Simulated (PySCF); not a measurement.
The multiplicity was assumed; other spin states weren't computed. The geometry has D5h symmetry (within 0.05 Å) and had no frequency check at the DFT level, so a distortion to lower symmetry isn't ruled out.

Delta-SCF ions had no search for a lower state. Excitations are Tamm–Dancoff values on a coarser integration grid. The basis has no diffuse functions, so Rydberg states are missing or too high.

**cyclo-B5N5 (charge 0, multiplicity 1)**

Calculation: PySCF with CAM-B3LYP-D3(BJ)/def2-SVP.

- HOMO = -9.60 eV
- dipole moment = 0.00 D
- LUMO = 0.69 eV
- HOMO–LUMO gap = 10.29 eV
- S1 excitation (TDA) = 6.49 eV
- S1 oscillator strength = 0.000
- T1 excitation (TDA) = 6.19 eV
- S1–T1 gap (TDA) = 0.30 eV
- vertical ionisation energy (Delta-SCF) = 10.41 eV
- total energy = -397.8084 Ha
- cost = around 8 core-minutes (rough)

Bonded distances (Å): B1–N2 1.325, B1–N10 1.325, N2–B3 1.325, B3–N4 1.325, N4–B5 1.325, B5–N6 1.325, N6–B7 1.325, B7–N8 1.325, N8–B9 1.325, B9–N10 1.325. Bond angles (°): N2–B1–N10 170.8, B1–N2–B3 117.2, N2–B3–N4 170.8, B3–N4–B5 117.2, N4–B5–N6 170.8, B5–N6–B7 117.2, N6–B7–N8 170.8, B7–N8–B9 117.2, N8–B9–N10 170.8, B1–N10–B9 117.2.
